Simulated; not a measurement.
The numbers below are computed, except where a source is named.
Question: The mean radii <r> (bohr) of the occupied orbitals of an atom or ion are listed with their occupations. Level of theory: Dirac Kohn-Sham, BLYP, spin-unpolarised, spherical densities, finite nucleus; Fermi nuclear charge, rms radius of each element as measured or else 0.836 A^(1/3) + 0.57 fm (a radial shooting solver on a logarithmic mesh with Libxc functionals).

| orbital | occ. | <r> |
|---|---|---|
| 1s1/2 | 2 | 0.01240 |
| 2s1/2 | 2 | 0.05116 |
| 2p1/2 | 2 | 0.04100 |
| 2p3/2 | 4 | 0.05208 |
| 3s1/2 | 2 | 0.1336 |
| 3p1/2 | 2 | 0.1249 |
| 3p3/2 | 4 | 0.1448 |
| 3d3/2 | 4 | 0.1244 |
| 3d5/2 | 6 | 0.1301 |
| 4s1/2 | 2 | 0.2887 |
| 4p1/2 | 2 | 0.2858 |
| 4p3/2 | 4 | 0.3240 |
| 4d3/2 | 4 | 0.3183 |
| 4d5/2 | 6 | 0.3293 |
| 4f5/2 | 6 | 0.3132 |
| 4f7/2 | 8 | 0.3185 |
| 5s1/2 | 2 | 0.5904 |
| 5p1/2 | 2 | 0.6093 |
| 5p3/2 | 4 | 0.6906 |
| 5d3/2 | 4 | 0.7601 |
| 5d5/2 | 6 | 0.7884 |
| 6p1/2 | 2 | 1.466 |
| 6p3/2 | 4 | 1.747 |
| 5f5/2 | 6 | 1.206 |
| 7s1/2 | 2 | 3.901 |
| 5f7/2 | 6 | 1.266 |

Name the element and its charge. Open shells, if any, fill j = l - 1/2 first.

Answer: Z = 98, californium, charge 0: Cf in [Xe] 4f14 5d10 5f12 6p6 7s2. The 1s radius gives Z: for a bare nucleus <r> = (2 gamma + 1)/(2Z) with gamma = sqrt(1 - (Z/c)^2), 0.01223 bohr for Z = 98, and screening makes it slightly larger (0.01240 here). The occupations add up to 98, and the charge is Z minus that.

Cost: the calculation behind this took 0.27 s of wall time on one thread (processor not recorded).
